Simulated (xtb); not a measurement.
xtb input:

```bash
xtb mol.xyz --gfn 2 --ohess tight --chrg 0 --uhf 0
```
mol.xyz:
```
2

Br     0.67407972     0.03533578    -0.01545497
H     -0.70092484     0.00606018     0.00155957
```

What final total energy does it print?

-4.58872 Eh (GFN2-xTB).
